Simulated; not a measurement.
Reactions of `C[SiH2][SiH](F)Cl`.

Isolated molecules relaxed with PBE0-D4/def2-TZVP; ΔE leaves out vibrations. CBS: MP2 limit from def2 TZ/QZ plus the TZ coupled-cluster correction, frozen cores. This one scheme is used for every species. Open shells (•) are unrestricted, without spin–orbit coupling. def2 core potentials past Kr. For Se, Sn, Ti outer-core shells are correlated without core-valence functions, which leaves a few kJ/mol of doubt a bond. Scalar relativity is left out up to krypton. Each species was taken in one conformer, which may not be the lowest.

Question: Order these by ΔE at CCSD(T)/CBS, lowest first. (Best estimate.)
A. `C[SiH2][SiH](F)Cl` + `C[NH][SnH2][OH]` → `C[NH][SnH2][O]C` + `F[SiH]([SiH3])Cl`
B. `C[SiH2][SiH](F)Cl` → `F[SiH2]Cl` + `C[SiH]`
C. `C[SiH2][SiH](F)Cl` + `C[SeH]` → `C[Se][SiH](F)Cl` + `C[SiH3]`
D. `C[SiH2][SiH](F)Cl` → `C[SiH2]Cl` + `F[SiH]`
E. `C[SiH2][SiH](F)Cl` + `[AlH3]` → `C[SiH2][SiH]([AlH2])Cl` + H–F
F. `C[SiH2][SiH](F)Cl` → `F[SiH]Cl`• + `C[SiH2]`•
G. `C[SiH2][SiH](F)Cl` + `[SH][Ti]([Cl])([Cl])[Cl]` → `C[SiH2][S][Ti]([Cl])([Cl])[Cl]` + `F[SiH2]Cl`
H. `C[SiH2][SiH](F)Cl` + H₂ → `C[SiH2][SiH2]Cl` + H–F

Answer: G (-90.7 kJ/mol), C (-71.4 kJ/mol), A (+101.3 kJ/mol), H (+114.1 kJ/mol), E (+123.7 kJ/mol), D (+200.8 kJ/mol), B (+229.8 kJ/mol), F (+344.7 kJ/mol).

Largest T1 diagnostic: 0.026, for `[SH][Ti]([Cl])([Cl])[Cl]`, so its coupled-cluster energy is less sure.

Wall-clock times of runs on species here: PBE0-D4/def2-TZVP vibrational analysis (16 runs), 0.15 s to 7.8 min each. They ran on 2 to 4 threads of AMD EPYC 7R13 or Arm Neoverse V2 (where recorded), plus one NVIDIA H100 GPU for one of the runs. Some shared hosts and GPUs; development build.
